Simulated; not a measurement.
Values are calculated unless marked as measured or tabulated.
All-electron atom: Mc+ in [Rn] 5f14 6d10 7s(up 1, down 0) 7p3 (not the ground configuration). Level of theory: scalar-relativistic Kohn-Sham, PBE, spin-polarised, spherical densities, point nucleus; open shells are filled with parallel spins first (spin-orbit coupling, left out, can overturn this in heavy ions) (a radial shooting solver on a logarithmic mesh with Libxc functionals).

Unscreened Slater integrals over Kohn-Sham orbitals (eV). They are taken over the spin-up orbitals.

| integral | value |
|---|---|
| F0(7p,7p) | 8.5140 |
| F2(7p,7p) | 4.6878 |
| F0(7p,7s) | 9.7541 |
| G1(7p,7s) | 4.7671 |
| F0(7p,6d) | 10.315 |
| F2(7p,6d) | 3.6329 |
| G1(7p,6d) | 1.5914 |
| G3(7p,6d) | 1.2959 |
| F0(7p,6p) | 10.671 |
| F2(7p,6p) | 2.6325 |
| G0(7p,6p) | 0.39943 |
| G2(7p,6p) | 0.56150 |
| F0(7s,7s) | 12.251 |
| F0(7s,6d) | 13.766 |
| G2(7s,6d) | 4.7426 |
| F0(7s,6p) | 14.698 |
| G1(7s,6p) | 1.9095 |
| F0(6d,6d) | 16.757 |
| F2(6d,6d) | 8.9880 |
| F4(6d,6d) | 6.0731 |
| F0(6d,6p) | 18.951 |
| F2(6d,6p) | 9.5064 |
| G1(6d,6p) | 10.799 |
| G3(6d,6p) | 6.8450 |
| F0(6p,6p) | 22.689 |
| F2(6p,6p) | 12.452 |

Derived for the open shells (J is the average intra-shell exchange parameter used in DFT+U). 7p: J = F2/5 = 0.9376 eV.

Timing: the calculation behind this took 0.41 s of wall time on one thread (processor not recorded).
